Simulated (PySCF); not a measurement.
Cl2GaH3O, neutral, multiplicity 1.

```xyz
7

Ga     0.5888    -0.0457     0.0000
H      2.1088    -0.3502     0.0000
Cl    -0.4339     0.6066    -1.8294
Cl    -0.4339     0.6066     1.8294
O     -0.4442    -1.8982     0.0000
H     -1.0279    -1.8364     0.7778
H     -1.0279    -1.8364    -0.7778
```
Charge 0, spin multiplicity 1.

Geometry: B3LYP-D3(BJ)/def2-SVP. The structure was generated by enumeration; whether it is a known compound was not checked.

The numbers are results of KT2/pcSseg-1 (PySCF), not measurements. Non-relativistic, no solvent.

Q: Give the absolute GIAO shielding of each atom: isotropic value and principal components (ppm). (An estimate is asked for; the answer gives what the named calculation found.)

A: 
| atom | σ(iso) | σ11 | σ22 | σ33 | span |
|---|---|---|---|---|---|
| Ga1 | 1449.6 | 1241.3 | 1480.8 | 1626.7 | 385.5 |
| H2 | 25.6 | 18.9 | 19.6 | 38.2 | 19.3 |
| Cl3 | 864.4 | 706.0 | 869.0 | 1018.3 | 312.3 |
| Cl4 | 864.4 | 706.0 | 869.0 | 1018.3 | 312.3 |
| O5 | 248.6 | 186.5 | 272.4 | 286.9 | 100.4 |
| H6 | 28.3 | 20.6 | 26.4 | 37.8 | 17.3 |
| H7 | 28.3 | 20.6 | 26.4 | 37.8 | 17.3 |
